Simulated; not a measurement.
Gas-phase electronic energies from the program, PBE0-D4/def2-TZVP geometries. CBS: MP2 limit from def2 TZ/QZ plus the TZ coupled-cluster correction, frozen cores. Functionals use def2-TZVPP. For Ga, Se outer-core shells are correlated without core-valence functions, which leaves a few kJ/mol of doubt a bond. Scalar relativity is left out up to krypton. Each species was taken in one conformer, which may not be the lowest.

Reaction (substitution at a C–Ga bond): `C=[CH][Ga]([F])[F]` + `B[SeH]` → `B[Se]C=C` + `[F][GaH][F]`

```
        level  ΔE (kcal/mol)
      PBE0-D4            7.2
 CAM-B3LYP-D4            8.1
         BLYP            7.4
         PBE0            7.4
      r2SCAN0            7.8
CCSD/def2-SVP           10.6
 HF/CBS(def2)            9.8
MP2/CBS(def2)            7.7
```

Problem. What does CCSD(T)/CBS give? (An estimate is asked.)

Solution. Computed: +8.7 kcal/mol. The listed levels differ from it by -1.5, -0.6, -1.3, -1.3, -0.9, 1.9, 1.1, -1.0 kcal/mol.

Largest T1 diagnostic among the species: 0.015.

Leaving LDA and LC-ωPBE aside and taking each functional with its dispersion term where it has one, the values, not all of them listed here, spread over 3.0 kcal/mol, from B97M-V to BHLYP-D4. LDA lies −1.0 kcal/mol from PBE without D4. From BLYP to BHLYP (50 % exact exchange), in def2-TZVPP and without D4, ΔE moves by +1.5 kcal/mol. At CCSD(T), def2-SVP lies +1.3 kcal/mol from the extrapolated value and def2-TZVPP −0.4 kcal/mol.

CCSD(T)/CBS has its own doubt, a few kJ/mol and more with outer-core shells, so smaller differences from it don't rank the levels.

Wall-clock times of runs on species here (4 to 9 atoms): LC-wPBE/def2-TZVPP single point (3 runs), 0.65 to 3.4 s each; CAM-B3LYP-D4/def2-TZVPP single point (4 runs), 0.8 to 4.5 s each; B97M-V/def2-TZVPP single point (4 runs), 2 to 13 s each; PBE0-D4/def2-TZVP vibrational analysis (4 runs), 9 s to 2.9 min each. They ran on 2 to 4 threads of Arm Neoverse V2 or Intel Xeon 6975P-C (where recorded). Some hosts were shared, and the program was a development build.
